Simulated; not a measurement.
The numbers below are computed, except where a source is named.
Problem. The table gives one normalised radial function P(r) = r R(r) of Sg+ in [Hg] 5f14 6p4 6d5 7s2 (r in bohr). Code: a radial shooting solver on a logarithmic mesh with Libxc functionals. Model: scalar-relativistic Kohn-Sham, LDA (Slater exchange, Perdew-Wang correlation), spin-polarised, spherical densities, point nucleus; open shells are filled with parallel spins first (spin-orbit coupling, left out, can overturn this in heavy ions).

r            P
0.0004731   0.0301
0.0006515   0.0359
0.0008972   0.0424
0.001245    0.0494
0.001715    0.0562
0.002362    0.0618
0.003253    0.0648
0.004515    0.0627
0.006218    0.0523
0.008563    0.0308
0.01179    -0.0032
0.01624    -0.0458
0.02254    -0.0839
0.03105    -0.0901
0.04275    -0.0410
0.05888     0.0562
0.08174     0.1287
0.1126      0.0667
0.155      -0.1082
0.2135     -0.1653
0.294       0.0522
0.4081      0.2465
0.562       0.0188
0.7739     -0.3403
1.066      -0.2540
1.48        0.2756
2.038       0.6866
2.806       0.6668
3.864       0.3719
5.321       0.1178
7.387       0.0178
10.17       0.0012

Which n and l does it have? It may be an empty orbital.

Solution. n = 7, l = 0: the number of nodes gives n - l - 1 = 6, the rise at small r (about r^(l+1), flatter next to the nucleus through relativity) gives l, and the extent must fit the shell. The curve is that of 7s up; the table hardly tells the two spins apart. 7s up: eigenvalue -16.227 eV, 6 radial nodes at r = 0.0115, 0.0495, 0.128, 0.277, 0.570, 1.27 bohr, <r> = 2.64 bohr, 90 % of the charge inside 3.79 bohr.

The calculation behind this took 0.53 s of wall time on one thread of Arm Neoverse N1. The host was shared with other jobs.
